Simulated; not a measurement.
Ta4+, 69 electrons, occupied as [Xe] 4f14 5d1. All-electron calculation, scalar-relativistic Kohn-Sham, PBE, spin-polarised, spherical densities, finite nucleus; open shells are filled with parallel spins first (spin-orbit coupling, left out, can overturn this in heavy ions); Fermi nuclear charge, rms radius 5.3507 fm. Program: a radial shooting solver on a logarithmic mesh with Libxc functionals.

Unscreened Slater integrals over Kohn-Sham orbitals (eV). They are taken over the spin-up orbitals. Empty in this configuration: 6s.

integral     value
F0(5d,5d)   14.163
F2(5d,5d)   7.5001
F4(5d,5d)   4.9945
F0(5d,4f)   18.030
F2(5d,4f)   4.4021
F4(5d,4f)   2.1142
G1(5d,4f)   1.8170
G3(5d,4f)   1.5562
G5(5d,4f)   1.2059
F0(5d,5p)   16.088
F2(5d,5p)   7.9871
G1(5d,5p)   9.5046
G3(5d,5p)   5.8966
F0(5d,5s)   16.733
G2(5d,5s)   6.1027
F0(5d,6s)   11.036
G2(5d,6s)   2.9710
F0(4f,4f)   39.609
F2(4f,4f)   18.974
F4(4f,4f)   11.934
F6(4f,4f)   8.5940
F0(4f,5p)   23.553
F2(4f,5p)   7.6679
G2(4f,5p)   3.5471
G4(4f,5p)   2.8259
F0(4f,5s)   26.472
G3(4f,5s)   4.3620
F0(4f,6s)   12.625
G3(4f,6s)  0.52456
F0(5p,5p)   19.378
F2(5p,5p)   10.493
F0(5p,5s)   20.688
G1(5p,5s)   13.839
F0(5p,6s)   11.737
G1(5p,6s)   1.1236
F0(5s,5s)   22.400
F0(5s,6s)   11.979
G0(5s,6s)  0.64421
F0(6s,6s)   9.6755

Derived for the open shells (J is the average intra-shell exchange parameter used in DFT+U). 5d: Racah B = F2/49 - 5 F4/441 = 0.09644 eV, C = 35 F4/441 = 0.3964 eV, C/B = 4.11, F4/F2 = 0.666, J = (F2 + F4)/14 = 0.8925 eV.

Time and hardware: the calculation behind this needed 0.32 s (wall time) on one thread (processor not recorded).
